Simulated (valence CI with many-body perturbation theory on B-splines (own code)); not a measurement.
## Which ion has this spectrum?

A relativistic CI+MBPT calculation for an atom or ion with 13 electrons gives these levels (eV):

```
  J  Parity       E     g
1/2     odd     0.0  0.61
1/2    even   325.5  1.98
3/2     odd  2875.8  1.30
3/2    even  3143.5  1.56
5/2    even  3175.4  1.30
3/2    even  3198.9  0.96
1/2    even  3226.6  1.30
3/2    even  3282.6  0.84
3/2     odd  3492.2  0.58
5/2     odd  3527.3  0.98
3/2     odd  3531.4  1.16
1/2     odd  3579.7  0.41
3/2     odd  3605.7  1.24
5/2    even  3781.3  1.17
```

The energies are calculated, and their last digits are not significant.

Question: Which is it?
A. Mt96+
B. Rg98+
C. Fl101+
D. Ds97+

Answer: B. Rg98+, ground level (3s^2 3p1/2) J=1/2.

Run time: the run behind this took 76 s of wall time on one thread of Arm Neoverse V1. The host was shared with other jobs, which can slow a run.
